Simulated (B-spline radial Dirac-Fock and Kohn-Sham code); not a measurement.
# X-ray scattering factor of Pu⁶²⁺

System: the Pu⁶²⁺ ion in the configuration 1s2 2s2 2p6 3s2 3p6 3d10 4s2 4p2.

These are calculated numbers from a radial atomic solver; the model is Dirac-Fock densities. f₀ is the Fourier transform of the spherical electron density, S the Waller-Hartree incoherent function, and s = sin θ/λ. The electron scattering factor follows from the Mott-Bethe formula f_e = 0.023934 Å⁻¹·(Z − f₀)/s².

| s (Å⁻¹) | f₀ | S | f_e (Å) |
| --- | --- | --- | --- |
| 0 | 32.000 | 0.000 | – |
| 0.05 | 31.986 | 0.015 | 593.700 |
| 0.1 | 31.943 | 0.061 | 148.528 |
| 0.15 | 31.871 | 0.137 | 66.088 |
| 0.2 | 31.772 | 0.243 | 37.234 |
| 0.25 | 31.645 | 0.377 | 23.878 |
| 0.3 | 31.492 | 0.538 | 16.623 |
| 0.35 | 31.312 | 0.724 | 12.248 |
| 0.4 | 31.107 | 0.935 | 9.408 |
| 0.45 | 30.878 | 1.167 | 7.461 |
| 0.5 | 30.626 | 1.419 | 6.067 |
| 0.6 | 30.057 | 1.976 | 4.251 |
| 0.7 | 29.410 | 2.589 | 3.155 |
| 0.8 | 28.698 | 3.240 | 2.442 |
| 0.9 | 27.931 | 3.915 | 1.952 |
| 1 | 27.122 | 4.601 | 1.601 |
| 1.1 | 26.281 | 5.288 | 1.339 |
| 1.2 | 25.421 | 5.967 | 1.140 |
| 1.4 | 23.676 | 7.284 | 0.859 |
| 1.6 | 21.956 | 8.530 | 0.674 |
| 1.8 | 20.305 | 9.702 | 0.544 |
| 2 | 18.753 | 10.806 | 0.450 |
| 2.5 | 15.363 | 13.308 | 0.301 |
| 3 | 12.623 | 15.480 | 0.216 |
| 3.5 | 10.424 | 17.371 | 0.163 |
| 4 | 8.696 | 19.040 | 0.128 |
| 5 | 6.446 | 21.834 | 0.084 |
| 6 | 5.300 | 23.965 | 0.059 |

f₀ starts at the number of electrons, 32, and has fallen to half at s ≈ 2.41 Å⁻¹. The sum of ⟨r²⟩ over the electrons is 0.7781 bohr². For an ion f_e diverges as s goes to zero, because of the net charge.
